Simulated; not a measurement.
Bk IV, configuration [Xe] 4f14 5d10 5f8 6s1.5 6p6 7p0.5 (fractional occupations, a model configuration). All-electron calculation, Dirac Kohn-Sham, LDA (Slater exchange, Perdew-Wang correlation), spin-unpolarised, spherical densities, finite nucleus; open shells fill j = l - 1/2 first; Fermi nuclear charge, rms radius 5.82 fm (estimated from 0.836 A^(1/3) + 0.57 fm). Program: a radial shooting solver on a logarithmic mesh with Libxc functionals.

Radial electron density D(r) = 4 pi r^2 rho(r):

r (bohr)   D(r) (e/bohr)
0.0005192          13.04
0.000715           19.98
0.0009847          30.04
0.001356           44.15
0.001853           62.50
0.002551           85.93
0.003513           112.2
0.004838           136.8
0.006663           152.8
0.009176           153.8
0.01254            142.7
0.01726            135.2
0.02377            151.9
0.03274            183.2
0.04509            185.1
0.06209            157.4
0.08482            167.5
0.1168             185.0
0.1609             134.6
0.2215             126.5
0.3051             129.1
0.4201             67.36
0.5786             47.00
0.7904             36.88
1.089              20.28
1.499              10.90
2.064              3.850
2.843             0.7812
3.915             0.1896
5.348            0.03647
7.365           0.001698

D(r) has 4 maxima, at r = 0.00795, 0.0390, 0.110, 0.266 bohr, and minima at 0.0167, 0.0683, 0.192 bohr, inside which lie 2.10, 10.80, 30.18 electrons.

The run behind this took 0.2 s (wall time) on one thread of Arm Neoverse V2. The host was shared with other jobs, which can slow a run.
